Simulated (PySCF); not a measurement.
The aim was a calculation of C2H5N, charge +1, doublet, at a GFN2-xTB geometry (a state made from the parent by changing its charge; the spin is typed, not shown lowest) with PBE0/cc-pVDZ, IEF-PCM(water) run with PySCF.

The PySCF input:
```python
from pyscf import gto, scf, dft, solvent

mol = gto.M(
    atom='''
C     1.200169   -0.261691    0.052709
N    -0.072601    0.196709    0.076552
C    -1.276887    0.169284   -0.103938
H     1.826767    0.421133   -0.535204
H     1.590322   -0.320013    1.076536
H     1.287995   -1.267716   -0.399087
H    -1.828029   -0.670797   -0.550905
H    -1.908543    1.014873    0.180167
''',
    basis='cc-pvdz',
    charge=1,
    spin=1,
    verbose=4,
)

mf = dft.UKS(mol)
mf.xc = 'pbe0'
mf = mf.PCM()
mf.with_solvent.method = 'IEF-PCM'
mf.with_solvent.eps = 'water'
mf.kernel()
```

It wrote (shortened):

```
DIIS = <class 'pyscf.scf.diis.CDIIS'>
diis_start_cycle = 1
diis_space = 8
diis_damp = 0
SCF conv_tol = 1e-09
SCF conv_tol_grad = None
SCF max_cycles = 50
direct_scf = True
direct_scf_tol = 1e-13
number electrons alpha = 12  beta = 11
XC library pyscf.dft.libxc version 7.1.2
    S. Lehtola, C. Steigemann, M. J. T. Oliveira, and M. A. L. Marques,  SoftwareX 7, 1–5 (2018)
XC functionals = pbe0
    C. Adamo and V. Barone,  J. Chem. Phys. 110, 6158 (1999)
    M. Ernzerhof and G. E. Scuseria,  J. Chem. Phys. 110, 5029 (1999)
radial grids:
    Treutler-Ahlrichs [JCP 102, 346 (1995); DOI:10.1063/1.469408] (M4) radial grids

becke partition: Becke, JCP 88, 2547 (1988); DOI:10.1063/1.454033
pruning grids: <function nwchem_prune>
grids dens level: 3
symmetrized grids: False
atomic radii adjust function: <function treutler_atomic_radii_adjust>
small_rho_cutoff = 0
******** <class 'pyscf.solvent.pcm.PCM'> (In testing) ********

WARN: PCM is an experimental feature. It is still in testing.
Features and APIs may be changed in the future.

lebedev_order = 29 (302 grids per sphere)
eps = water
frozen = False
Set gradient conv threshold to 3.16228e-05
tot grids = 91184
Traceback (most recent call last):
  File "input.py", line 25, in <module>
  File "<string>", line 2, in kernel
  File "site-packages/pyscf/scf/hf.py", line 2099, in scf
  File "site-packages/pyscf/scf/hf.py", line 132, in kernel
  File "site-packages/pyscf/solvent/_attach_solvent.py", line 88, in get_veff
  File "site-packages/pyscf/solvent/ddcosmo.py", line 764, in kernel
  File "site-packages/pyscf/solvent/pcm.py", line 470, in _get_vind
  File "site-packages/pyscf/solvent/pcm.py", line 433, in build
TypeError: unsupported operand type(s) for -: 'str' and 'float'
```

**Question.** What went wrong, and how is it mended?

**Answer.** Eps was given the solvent's name. The program stops before any SCF cycle: `TypeError: unsupported operand type(s) for -: 'str' and 'float'`. Mend: 78.3553.
```diff
 mf.with_solvent.method = 'IEF-PCM'
-mf.with_solvent.eps = 'water'
+mf.with_solvent.eps = 78.3553
 mf.kernel()
```
The mended run converges to -133.55628 Eh.
